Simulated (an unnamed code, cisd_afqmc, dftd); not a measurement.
Species: CH₄N₂S, charge 0, singlet. CH4N2S (SMILES NC(N)=S).
B3LYP-D3(BJ)/def2-TZVP minimum from the unnamed code:
```xyz
8

N      0.8123    -1.2440    -0.4493
C     -0.0741    -0.3028    -0.0243
N     -1.3085    -0.7840     0.2868
S      0.3198     1.3070     0.1047
H      0.6740    -2.2135    -0.2113
H      1.7626    -0.9334    -0.5542
H     -1.6220    -1.6607    -0.0991
H     -2.0134    -0.0916     0.4721
```
Charge 0, spin multiplicity 1.

Wanted: enthalpy of formation at 298 K (by atomisation, with harmonic B3LYP-D3(BJ) thermal terms and the atoms' measured values of the G2/97 table; no spin-orbit terms), in kJ/mol. UHF or UKS for unpaired electrons; spin-orbit terms are left out. Correlated methods leave the cores frozen. Rows without X2C or -DK are non-relativistic. AFQMC is phaseless with a CISD trial state; ± is one standard error, without the phaseless bias. Outlying blocks are dropped, and bars are widened where a walk drifts. Over all cases where full CI ran beside it in this data, AFQMC minus full CI had a median of +0.1 mEh and passed +0.4 mEh in a tenth of the cases. CBS(X,Y): correlation extrapolated as X^-3, Hartree-Fock from the larger set. A bracket is a step between two methods taken in the basis named. Functionals run without relativity, which enters their misses. 'core' is core correlation in cc-pwCVTZ (1s frozen past Ne), 'X2C' scalar relativity in cc-pVTZ-DK, both at CCSD(T). Where a partner has so few electrons that a lower coupled-cluster level is exact, that level stands in.

Measured: 5.5 kcal/mol, 22.9 kJ/mol (CRC Handbook, as tabulated in the package chemicals); atomic spin-orbit terms, which the calculations lack, would raise the computed values.

| level | program | enthalpy of formation at 298 K (kJ/mol) | error against that value |
|---|---|---|---|
| HF/cc-pV(D+d)Z | unnamed code | 1112.1 | 1089.2 |
| HF/cc-pV(Q+d)Z | unnamed code | 1048.0 | 1025.1 |
| PBE/def2-TZVPD | unnamed code | -101.9 | -124.8 |
| r2SCAN/def2-TZVPD | unnamed code | 13.8 | -9.1 |
| PBE0/def2-TZVPD | unnamed code | -3.6 | -26.5 |
| r2SCANh/def2-TZVPD | unnamed code | 44.2 | 21.3 |
| CAM-B3LYP-D4/def2-TZVPD | unnamed code + dftd4 | -8.3 | -31.2 |
| wB97M-V/def2-TZVPD | unnamed code | -10.3 | -33.2 |
| CCSD/cc-pV(Q+d)Z | unnamed code | 138.6 | 115.7 |
| CCSD(T)/cc-pV(D+d)Z | unnamed code | 335.8 | 312.9 |
| CCSD(T)/CBS(cc-pV(T+d)Z,cc-pV(Q+d)Z) | unnamed code | 24.2 | 1.3 |
| CCSDT(Q)/cc-pV(D+d)Z | unnamed code | 332.0 | 309.1 |
| AFQMC/CISD/cc-pV(T+d)Z | cisd_afqmc | 135.8 ± 1.1 | 112.9 |
| CCSD(T)/CBS(cc-pV(T+d)Z,cc-pV(Q+d)Z) + [AFQMC/CISD - CCSD(T)]/cc-pV(T+d)Z + core + X2C | unnamed code + cisd_afqmc | 13.7 ± 1.1 | -9.2 |
| CCSD(T)/CBS(cc-pV(T+d)Z,cc-pV(Q+d)Z) + [CCSDT(Q) - CCSD(T)]/cc-pV(D+d)Z + core + X2C | unnamed code | 12.2 | -10.7 |

The highest level lies far from the tabulated value, which was not checked at its source: another state or conformer, missing terms or a fault of the table are possible.
